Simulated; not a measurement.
Geometry optimisation, DFT PBE, scalar-relativistic, plane waves, PAW.

Input file:

```yaml
accuracy: low
crystal:
  lattice:
    - [5.892531, 0.0, 0.0]
    - [0.0, 5.892531, 0.0]
    - [0.0, 0.0, 5.892531]
  atoms:
    - { symbol: O, position: [0.5608059, 0.862957, 0.5797021] }
    - { symbol: H, position: [0.5821538, 1.0143033, 0.5192321] }
    - { symbol: H, position: [0.710546, 0.7955957, 0.5720611] }
    - { symbol: O, position: [0.7669247, 0.0321633, 0.0693921] }
    - { symbol: H, position: [0.8317411, 0.0365402, -0.0815971] }
    - { symbol: H, position: [0.6251026, -0.0485046, 0.0494617] }
    - { symbol: O, position: [0.170986, 0.6544445, 0.10498] }
    - { symbol: H, position: [0.2337103, 0.8000976, 0.0617495] }
    - { symbol: H, position: [0.1611804, 0.571733, -0.0367263] }
    - { symbol: O, position: [0.1073261, 0.9164686, 0.556965] }
    - { symbol: H, position: [-0.0084689, 0.9973644, 0.4729089] }
    - { symbol: H, position: [0.0982911, 0.7628123, 0.4992923] }
    - { symbol: Mg, position: [0.8258568, 0.3479961, 0.4028844] }
    - { symbol: Cl, position: [0.4095992, 0.2787686, 0.856639] }
    - { symbol: Cl, position: [0.8008909, 0.5361752, 0.9288322] }
basis:
  ecutwfc: 420.0
kpoints:
  mp_grid: { grid: [1, 1, 1] }
hamiltonian:
  xc: pbe
scf:
  occupations: { method: fermi_dirac, width: 0.05 }
  lower_state_search: "off"
relax:
  f_tol: 0.3
  max_steps: 15
  adjacent_minimum: "off"
```

Launched with:

```bash
$ dft run input.yaml --threads 1 --pin off --max-ram 3072MiB --backend cpu --events-out ev --progress --plain --runs-dir out
```

Task: Where does it end, and by what steps?

Result: It did not converge within its limit. Limits of this set-up: coarse k mesh, low accuracy level. After 14 steps the energy has fallen by 7.520 eV; Mg13 moved furthest, 1.76 Å. Joined: O1–Mg13 (3.42 → 2.08 Å), O4–Mg13 (2.73 → 2.11 Å), O7–Mg13 (3.24 → 2.04 Å), Mg13–Cl14 (3.65 → 2.36 Å).

```json
{"step": "0", "energy less start (eV)": "0.0000", "largest force component (eV/Å)": "1.642", "accepted": "yes"}
{"step": "1", "energy less start (eV)": "-0.9852", "largest force component (eV/Å)": "1.041", "accepted": "yes"}
{"step": "2", "energy less start (eV)": "-1.5879", "largest force component (eV/Å)": "1.584", "accepted": "yes"}
{"step": "3", "energy less start (eV)": "-2.1630", "largest force component (eV/Å)": "1.639", "accepted": "yes"}
{"step": "4", "energy less start (eV)": "-2.8130", "largest force component (eV/Å)": "1.601", "accepted": "yes"}
{"step": "5", "energy less start (eV)": "-3.5841", "largest force component (eV/Å)": "1.294", "accepted": "yes"}
{"step": "6", "energy less start (eV)": "-4.1220", "largest force component (eV/Å)": "1.293", "accepted": "yes"}
{"step": "7", "energy less start (eV)": "-4.5808", "largest force component (eV/Å)": "1.047", "accepted": "yes"}
{"step": "8", "energy less start (eV)": "-5.0685", "largest force component (eV/Å)": "0.933", "accepted": "yes"}
{"step": "9", "energy less start (eV)": "-5.6014", "largest force component (eV/Å)": "1.530", "accepted": "yes"}
{"step": "10", "energy less start (eV)": "-6.2206", "largest force component (eV/Å)": "1.784", "accepted": "yes"}
{"step": "11", "energy less start (eV)": "-6.7187", "largest force component (eV/Å)": "1.133", "accepted": "yes"}
{"step": "12", "energy less start (eV)": "-7.0735", "largest force component (eV/Å)": "0.589", "accepted": "yes"}
{"step": "13", "energy less start (eV)": "-7.3312", "largest force component (eV/Å)": "0.529", "accepted": "yes"}
{"step": "14", "energy less start (eV)": "-7.5203", "largest force component (eV/Å)": "0.888", "accepted": "yes"}
```

```xyz
15
Lattice="5.8925 0.0000 0.0000 0.0000 5.8925 0.0000 0.0000 0.0000 5.8925" Properties=species:S:1:pos:R:3
O 3.666 4.484 2.624
H 3.119 5.241 2.978
H 4.510 4.560 3.150
O 4.246 0.860 0.984
H 4.546 0.904 0.053
H 4.083 -0.089 1.227
O 1.713 3.604 0.964
H 1.806 4.497 0.547
H 0.868 3.238 0.542
O 0.182 5.242 3.340
H 0.166 5.912 2.604
H 0.800 4.551 3.043
Mg 3.399 2.674 1.640
Cl 2.513 1.388 3.415
Cl 4.905 3.367 5.625
```

The run took 22 s on 1 thread of Arm Neoverse V1 (shared host), peak memory 0.32 GiB.
